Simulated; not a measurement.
The numbers below are computed, except where a source is named.
Tc2+, configuration [Kr] 4d5. Code: a radial shooting solver on a logarithmic mesh with Libxc functionals. Model: scalar-relativistic Kohn-Sham, PBE, spin-polarised, spherical densities, point nucleus; open shells are filled with parallel spins first (spin-orbit coupling, left out, can overturn this in heavy ions).

Local quantities along the radius. ELF = 1/(1 + alpha^2) is the electron localisation function; alpha = (tau - tau_W)/tau_unif compares the Pauli kinetic energy density with that of the uniform gas (summed over spins); -r V(r) is the screened charge that the Kohn-Sham potential of spin up presents (atomic units); s = |grad rho|/(2 (3 pi^2)^(1/3) rho^(4/3)) is the reduced gradient; r v_xc is r times the local exchange-correlation potential of spin up (hartree bohr). tau is taken from the large components.

r (bohr),ELF,alpha,-r V(r),s,r v_xc
0.001788,1.000,0.02188,42.68,0.5793,-0.1112
0.002065,1.000,0.02220,42.63,0.5555,-0.1200
0.002385,0.999,0.02270,42.56,0.5359,-0.1302
0.002732,0.999,0.02337,42.49,0.5209,-0.1413
0.003155,0.999,0.02430,42.40,0.5083,-0.1547
0.003644,0.999,0.02554,42.30,0.4991,-0.1699
0.004208,0.999,0.02713,42.19,0.4929,-0.1868
0.004821,0.999,0.02907,42.06,0.4897,-0.2047
0.005568,0.999,0.03169,41.91,0.4893,-0.2255
0.00643,0.999,0.03508,41.74,0.4917,-0.2483
0.007426,0.998,0.03953,41.54,0.4973,-0.2731
0.008508,0.998,0.04506,41.32,0.5055,-0.2980
0.009826,0.997,0.05289,41.06,0.5176,-0.3259
0.01135,0.996,0.06366,40.77,0.5336,-0.3549
0.01311,0.994,0.07882,40.43,0.5537,-0.3845
0.01501,0.990,0.09927,40.07,0.5769,-0.4121
0.01734,0.983,0.1310,39.64,0.6060,-0.4403
0.02003,0.969,0.1794,39.16,0.6394,-0.4662
0.02313,0.939,0.2549,38.62,0.6756,-0.4887
0.0265,0.882,0.3658,38.06,0.7088,-0.5062
0.0306,0.770,0.5466,37.39,0.7345,-0.5203
0.03534,0.603,0.8113,36.65,0.7359,-0.5303
0.04081,0.434,1.141,35.83,0.6932,-0.5375
0.04676,0.334,1.412,34.98,0.6017,-0.5445
0.054,0.310,1.491,34.00,0.4693,-0.5637
0.06237,0.371,1.303,32.95,0.3514,-0.6117
0.07203,0.500,1.001,31.83,0.2913,-0.6855
0.08252,0.635,0.7579,30.69,0.2922,-0.7596
0.0953,0.734,0.6015,29.39,0.3366,-0.8266
0.1101,0.770,0.5472,27.99,0.4071,-0.8726
0.1271,0.736,0.5996,26.51,0.4879,-0.8928
0.1456,0.621,0.7811,25.04,0.5525,-0.8880
0.1682,0.431,1.149,23.41,0.5634,-0.8657
0.1942,0.300,1.527,21.73,0.4638,-0.8466
0.2243,0.312,1.484,20.03,0.3006,-0.8880
0.257,0.451,1.102,18.46,0.2138,-0.9965
0.2968,0.639,0.7517,16.78,0.2322,-1.109
0.3428,0.751,0.5764,15.12,0.3195,-1.185
0.3958,0.777,0.5358,13.53,0.4439,-1.201
0.4535,0.725,0.6152,12.12,0.5868,-1.156
0.5238,0.546,0.9121,10.72,0.7421,-1.056
0.6049,0.285,1.585,9.428,0.7945,-0.9397
0.6986,0.185,2.096,8.222,0.5879,-0.8526
0.8003,0.302,1.522,7.311,0.3397,-0.9639
0.9243,0.594,0.8260,6.423,0.2946,-1.104
1.067,0.758,0.5646,5.582,0.3921,-1.190
1.233,0.779,0.5332,4.836,0.5362,-1.217
1.412,0.730,0.6085,4.245,0.6936,-1.190
1.631,0.625,0.7754,3.745,0.8865,-1.118
1.884,0.481,1.039,3.359,1.121,-1.012
2.176,0.330,1.425,3.056,1.426,-0.8789
2.492,0.206,1.963,2.827,1.827,-0.7411
2.879,0.108,2.871,2.650,2.462,-0.6141
3.324,0.047,4.509,2.550,3.493,-0.5363
3.839,0.016,7.857,2.490,5.306,-0.4857
4.399,0.004,15.05,2.410,8.485,-0.4093
5.08,0.001,35.23,2.293,15.18,-0.2924
5.867,0.000,100.0,2.179,29.82,-0.1794
6.775,0.000,353.4,2.096,65.12,-0.09635

On this mesh the ELF has minima near r = 0.054, 0.19, 0.70 bohr, which separate the shells, and maxima near 0.11 (0.77), 0.40 (0.78), 1.2 (0.78).

Timing: the calculation behind this took 0.28 s on one thread (processor not recorded).
